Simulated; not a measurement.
Reactions of C3H6BNO (`NB(O)C1C=C1`).

Isolated molecules relaxed with PBE0-D4/def2-TZVP; ΔE leaves out vibrations. CBS: MP2 limit from def2 TZ/QZ plus the TZ coupled-cluster correction, frozen cores. This one scheme is used for every species, atoms too. DFT in def2-TZVPP. No spin–orbit coupling; open shells (•) take unrestricted orbitals. Spin–orbit coupling would lower the free atoms: a little for B, C, O. def2 core potentials past Kr. Bonds to Se, Te are less sure, by a few kJ/mol each and by 10 to 20 or more in all where they break to atoms, as the def2 sets lack core-valence functions. Scalar relativity is left out up to krypton. One conformer a species, not always the lowest.

```json
{"reaction": "`NB(O)C1C=C1` → `CB1COC=N1`", "CCSD(T)/CBS(def2) (kJ/mol)": "?"}
{"reaction": "`NB(O)C1C=C1` + H₂ → `NBC1C=C1` + H₂O", "CCSD(T)/CBS(def2) (kJ/mol)": "83"}
{"reaction": "`NB(O)C1C=C1` + H₂Se → `NB(O)[SeH]` + `C1=CC1`", "CCSD(T)/CBS(def2) (kJ/mol)": "-42"}
{"reaction": "`NB(O)C1C=C1` + NH₃ → `NB(N)O` + `C1=CC1`", "CCSD(T)/CBS(def2) (kJ/mol)": "?"}
{"reaction": "`NB(O)C1C=C1` → B• + 3 C• + 6 H• + N• + O•", "CCSD(T)/CBS(def2) (kJ/mol)": "5069"}
{"reaction": "`NB(O)C1C=C1` + H–F → `FC1C=C1` + `NBO`", "CCSD(T)/CBS(def2) (kJ/mol)": "51"}
{"reaction": "`NB(O)C1C=C1` + H₂Te → `NB(O)[TeH]` + `C1=CC1`", "CCSD(T)/CBS(def2) (kJ/mol)": "?"}
{"reaction": "`NB(O)C1C=C1` + HCl → `NB(O)Cl` + `C1=CC1`", "CCSD(T)/CBS(def2) (kJ/mol)": "-87"}
{"reaction": "`NB(O)C1C=C1` + CH₃NH₂ → `CNB(N)O` + `C1=CC1`", "CCSD(T)/CBS(def2) (kJ/mol)": "-77"}
{"reaction": "`NB(O)C1C=C1` → `N[B]O`• + `[CH]1C=C1`•", "CCSD(T)/CBS(def2) (kJ/mol)": "441"}
```

(1) Fill in the missing values. (An estimate is asked.)

Largest T1 diagnostic: 0.015, for `CB1COC=N1`.

Answers

(1) The calculation gave: `NB(O)C1C=C1` → `CB1COC=N1`: -11.6 kJ/mol; `NB(O)C1C=C1` + NH₃ → `NB(N)O` + `C1=CC1`: -70.3 kJ/mol; `NB(O)C1C=C1` + H₂Te → `NB(O)[TeH]` + `C1=CC1`: -33.9 kJ/mol.

Wall-clock times of runs on species here (2 to 12 atoms): PBE0-D4/def2-TZVPP single point (21 runs), 0.05 to 4.2 s each; PBE0-D4/def2-TZVP relaxation (21 runs), 0.15 to 74 s each; CCSD(T)/def2-TZVPP single point (21 runs), 0.1 s to 8.5 min each; PBE0-D4/def2-TZVP vibrational analysis (19 runs), 0.15 s to 3.5 min each. They ran on 2 to 4 threads of various AMD EPYC, Arm Neoverse and Intel Xeon processors (where recorded). Some hosts were shared, so the times are rough. The program was a development build.
